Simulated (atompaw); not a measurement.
## Pseudopotential generation for No: PAW (atompaw), LDA (PW92), scalar-relativistic.

No, PAW, made with atompaw 4.2.0.5 (LDA (PW92), scalar-relativistic). Core [Xe] 4f14 5d10, reference 5f14 6s2 6p6 6d0 7s0 7p0 (charge +2). Waves: 6s (bound): rc 1.60 bohr; 7s (bound, empty): rc 1.75 bohr; 6p (bound): rc 1.90 bohr; 7p (bound, empty): rc 0.75 bohr; 6d (bound, empty): rc 2.60 bohr; 6d channel at -0.15 Ry: rc 2.60 bohr; 5f (bound): rc 1.45 bohr; 5f channel at -0.4 Ry: rc 1.45 bohr. Local part: vpsmatchnc scheme with l = 4 at 0 Ry, radius 2.20 bohr. Core correction: smooth core density matched at 2.30 bohr. Augmentation charge: besselshape compensation charge, radius 2.15 bohr; PAW radius 2.60 bohr; waves and projectors: custom rrkj gramschmidtortho.

Q: Is a potential produced?

A: No. atompaw 4.2.0.5 stopped with "atompaw: The overlap operator has at least one negative eigenvalue!": the overlap operator built from these waves and projectors is not positive definite.

The atompaw run behind this lasted 7.8 s of wall time on one thread (processor not recorded).
